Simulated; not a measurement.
Values are calculated unless marked as measured or tabulated.
All-electron atom: Cf3+ in [Rn] 5f9.

Level of theory: scalar-relativistic Kohn-Sham, PBE, spin-unpolarised, spherical densities, point nucleus (a radial shooting solver on a logarithmic mesh with Libxc functionals).

Energy parts (hartree):
total: -32944.1146
kinetic: 40017.7100
electron-nucleus: -84473.0925
Hartree: 12040.6177
exchange-correlation: -529.3497

Orbitals (lengths in bohr, moments of r in powers of bohr):
orbital  occ.  eigenvalue (hartree)      <r^2>
1s          2             -4992.988  0.0002169
2s          2             -957.7291   0.003215
2p          6             -775.2629   0.002992
3s          2             -247.4151    0.02063
3p          6             -197.5671    0.02279
3d         10             -158.8378    0.01909
4s          2             -66.10606    0.09394
4p          6             -49.88763     0.1119
4d         10             -35.14138     0.1211
4f         14             -20.03977     0.1158
5s          2             -15.89750     0.3871
5p          6             -10.73893     0.4986
5d         10              -5.74329     0.6758
6s          2              -3.11615      1.845
6p          6              -1.88961      2.861
5f          9              -1.20742      1.527

The highest occupied level is 5f at -32.855 eV. The density falls to 0.001 e/bohr^3 at r = 3.37 bohr.

Timing: the calculation behind this took 0.21 s of wall time on one thread (processor not recorded).
